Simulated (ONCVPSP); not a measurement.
Sb (Z = 51): ONCV pseudisation with PBE, scalar-relativistic reference atom.

Input for ONCVPSP 4.0.1:

```
# ATOM AND REFERENCE CONFIGURATION
# atsym  z   nc   nv     iexc    psfile
  Sb 51.00    9    2        4      upf
#
#   n    l    f
    1    0    2.00
    2    0    2.00
    2    1    6.00
    3    0    2.00
    3    1    6.00
    3    2   10.00
    4    0    2.00
    4    1    6.00
    4    2   10.00
    5    0    2.00
    5    1    3.00
#
# PSEUDOPOTENTIAL AND OPTIMIZATION
# lmax
    2
#
#   l,   rc,      ep,       ncon, nbas, qcut
    0    1.60    0.00    4    8    4.80
    1    1.90    0.00    4    8    3.50
    2    1.50    0.15    4    7    7.60
#
# LOCAL POTENTIAL
# lloc, lpopt,  rc(5),   dvloc0
    4    5    1.45    3.00
#
# VANDERBILT-KLEINMAN-BYLANDER PROJECTORs
# l, nproj, debl
    0    2    3.60
    1    3    3.30
    2    2    1.30
#
# MODEL CORE CHARGE
# icmod, fcfact, rcfact
    2    0.35    0.95
#
# LOG DERIVATIVE ANALYSIS
# epsh1, epsh2, depsh
   -2.00    5.00    0.02
#
# OUTPUT GRID
# rlmax, drl
    6.00    0.01
#
# TEST CONFIGURATIONS
# ncnf
    4
# nvcnf
#   n    l    f
    2
    5    0    2.00
    5    1    2.00
#
    2
    5    0    2.00
    5    1    1.00
#
    2
    5    0    2.00
    5    1    0.00
#
    2
    5    0    1.00
    5    1    0.00
#
```

Command:

```bash
oncvpsp.x < Sb.dat > Sb.out
```

Output (shortened: citation, most of the input echo, consistency checks and plot data are left out):

```
ONCVPSP  (Optimized Norm-Conservinng Vanderbilt PSeudopotential)
scalar-relativistic version 4.0.1

#   n    l    f        energy (Ha)
    1    0    2.00    -1.1137177E+03
    2    0    2.00    -1.6947481E+02
    2    1    6.00    -1.5214197E+02
    3    0    2.00    -3.3226150E+01
    3    1    6.00    -2.7576610E+01
    3    2   10.00    -1.8957814E+01
    4    0    2.00    -5.4695594E+00
    4    1    6.00    -3.7406078E+00
    4    2   10.00    -1.2313839E+00
    5    0    2.00    -4.7152657E-01
    5    1    3.00    -1.7742736E-01

Reference configufation results
  iterations    25
  all-electron total energy (Ha)   -6.48145081D+03

Begin loop to  construct optimized pseudo wave functions
and semi-local pseudopoentials for all angular momenta

   Wellstate for l =  0  n =  7
     eigenvalue =   3.1285
     asymptotic potential =   3.6285
     half-point radius =  3.2306

Calculating optimized projector #   1

 for l=   0

    Fraction of norm inside rc  0.202349
    Optimizing pswf for qcut=   4.80 a_B^-1,  ecut=  11.53 Ha
    Residual kinetic energy error=  8.58D-04 Ha
 ERROR pspot:  first pseudo wave function has node,          program will stop
 ERROR pspot: try changing psp parameters for this l
```

The run stopped because the optimised pseudo-wave of the first projector has a node, so the radial equation cannot be inverted for a potential.

The run took about 0.37 s on one core of a shared server CPU.
